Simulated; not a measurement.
Program: an electronic-structure code.

Input file:

```yaml
crystal:
  periodic: [false, false, false]
  atoms:
    - { symbol: S, position_ang: [-1.380235, 1.69119, -0.569598] }
    - { symbol: Al, position_ang: [-0.28648, -0.191178, -0.364853] }
    - { symbol: As, position_ang: [2.045009, -0.203702, 0.271795] }
    - { symbol: Br, position_ang: [-1.35481, -2.111855, -0.917901] }
    - { symbol: H, position_ang: [-2.50072, 1.098356, -1.04326] }
    - { symbol: H, position_ang: [1.784611, 0.926469, 1.263068] }
    - { symbol: H, position_ang: [1.753926, -1.277281, 1.315148] }
magnetization:
  spin_polarized: true
  initial_magnetization: 1
basis:
  gaussian: { orbitals: def2-SVP }
hamiltonian:
  xc: r2scan
neb:
  order_check: false
  images: 7
  f_tol: 0.05
  max_iterations: 8
  initial_path: idpp
  final_atoms:
    - { symbol: S, position_ang: [-1.37663493, 1.68854409, -0.56315761] }
    - { symbol: Al, position_ang: [-0.44043966, -0.22407805, -0.06689366] }
    - { symbol: As, position_ang: [1.43886302, -0.3290413, 1.44752078] }
    - { symbol: Br, position_ang: [-1.37447359, -2.11896783, -0.88698124] }
    - { symbol: H, position_ang: [-2.37426872, 1.12286397, -1.28146348] }
    - { symbol: H, position_ang: [1.988186, 0.97174764, 0.86986558] }
    - { symbol: H, position_ang: [2.20006887, -1.17906954, 0.43550863] }
```

Run as:

```bash
$ dft run input.yaml --threads 2 --pin off --max-ram 3072MiB --backend cpu --events-out ev --progress --plain --runs-dir out
```

What happens when this is run?

The input was rejected before any iteration.

```
Error: a molecule whose nuclei and cores have a total charge of 100 cannot have a net charge of 0 together with 1 unpaired electrons
```

Cost: the r2SCAN/def2-SVP path search behind this (7 atoms in its input) lasted 0.04 s of wall time on 2 threads of Arm Neoverse V1. The host was shared, so the time is rough. The program was a development build.
